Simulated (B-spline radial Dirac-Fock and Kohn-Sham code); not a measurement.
Model: relaxed Dirac-Fock hole states (ΔSCF) with Breit and QED corrections and a finite nucleus. Program: a radial finite-basis atomic code. Free atoms and ions in their tabulated ground configurations, energies from the vacuum level.

Question: Order these levels by binding energy, lowest first.
A. Zn⁺ 3p1/2
B. Ta⁺ 5p1/2
C. La 5s
D. Nb⁺ 4s
E. Pr²⁺ 5s
F. U³⁺ 6s

Answer: C (47.29 eV), B (59.11 eV), E (60.13 eV), D (75.89 eV), F (78.87 eV), A (110.6 eV).

Question: Order these levels by binding energy, lowest first.
A. Cf⁵⁺ 5s
B. Yb⁴⁺ 4p3/2
C. K⁷⁺ 2s
D. Rn⁷⁺ 4p3/2
E. Ra⁺ 4d3/2
F. Hs⁶⁺ 5p1/2

Answer: B (412.4 eV), A (497.5 eV), C (529.6 eV), F (641.8 eV), E (655.3 eV), D (894.4 eV).

Question: Order these levels by binding energy, lowest first.
A. Tc⁵⁺ 3s
B. In³⁺ 3p1/2
C. Ru⁶⁺ 3p3/2
D. Ta⁵⁺ 4s
E. Cm⁴⁺ 4f5/2
F. Os²⁺ 4p3/2

Answer: F (504.2 eV), E (541.3 eV), C (570.1 eV), A (630.2 eV), D (640.2 eV), B (745.4 eV).

Values without a named source are computed, but for edge energies of neutral atoms, which are taken from tables.
